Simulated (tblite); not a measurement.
Task: What does the GFN2-xTB structure of `c1cc2c(cc1N(C)C)c1c(cccc1)s2` look like in three dimensions?

Result: 
```xyz
29
C14H13NS angstrom
C     -4.1961    0.0892   -0.2291
N     -2.8680    0.6470   -0.2888
C     -2.7157    2.0780   -0.2102
C     -1.7676   -0.1670   -0.1605
C     -1.9044   -1.5694   -0.1441
C     -0.8119   -2.4046   -0.0543
C      0.4547   -1.8549    0.0282
S      1.9706   -2.7293    0.1454
C      2.8568   -1.2226    0.1962
C      4.2329   -1.0966    0.2935
C      4.7787    0.1719    0.3281
C      3.9632    1.2977    0.2658
C      2.5930    1.1704    0.1652
C      2.0180   -0.0963    0.1282
C      0.6276   -0.4634    0.0264
C     -0.4797    0.3684   -0.0684
H     -4.9287    0.8899   -0.2980
H     -4.3701   -0.4536    0.7071
H     -4.3679   -0.5942   -1.0657
H     -2.2904    2.3934    0.7501
H     -3.6869    2.5535   -0.3248
H     -2.0679    2.4396   -1.0138
H     -2.8807   -2.0194   -0.2047
H     -0.9442   -3.4756   -0.0482
H      4.8577   -1.9753    0.3409
H      5.8492    0.2906    0.4044
H      4.4096    2.2807    0.2958
H      1.9648    2.0474    0.1158
H     -0.3164    1.4325   -0.0694
```

Orientation and origin are arbitrary. Atoms count from 1 in this order. The 13 C–C bonds span 1.378 Å (C5–C6, aromatic) to 1.442 Å (C14–C15, aromatic), a spread of 0.064 Å. The 5-membered ring C7–S8–C9–C14–C15 has internal angles of 90.6° to 112.8° (sum 540°, against 540° for a flat polygon); it is planar, 0.00 Å rms from its mean plane, widest ring torsion 0°. N2 (aniline-type nitrogen) is almost planar (angles 120.3°, 119.9° and 118.6°, sum 358.8°, 0.09 Å off the plane of its three neighbours). The 6-membered ring C9–C10–C11–C12–C13–C14 has internal angles of 118.5° to 121.5°; it is planar, 0.00 Å rms from its mean plane, widest ring torsion 0°.

Bonds between heavy atoms (Å): C1–N2 1.442, N2–C3 1.441, N2–C4 1.375, C4–C5 1.409, C5–C6 1.378, C6–C7 1.383, C7–S8 1.754, S8–C9 1.749, C9–C10 1.385, C10–C11 1.381, C11–C12 1.391, C12–C13 1.380, C13–C14 1.392, C14–C15 1.442, C15–C16 1.388, C4–C16 1.398, C7–C15 1.402, C9–C14 1.406.

The geometry is computed with GFN2-xTB (gas phase).

Point group: near Cs, missed by 0.28 Å at most; the miss may be what the optimiser left on a soft mode. Its lowest GFN2-xTB frequency is 7 cm⁻¹, too small to tell a flat minimum from a shallow saddle. 2 starts were optimised and ended at 0.00 and 0.03 kcal/mol (GFN2-xTB); the lowest of these is shown.

Wall-clock times with 29 atoms in the input: GFN2-xTB geometry optimisation, 0.97 s; GFN2-xTB harmonic vibrations run, 2.1 s. They ran on one thread of Arm Neoverse V2. Each time covers all that its run computed. The hosts were shared with other jobs, which can slow a run.
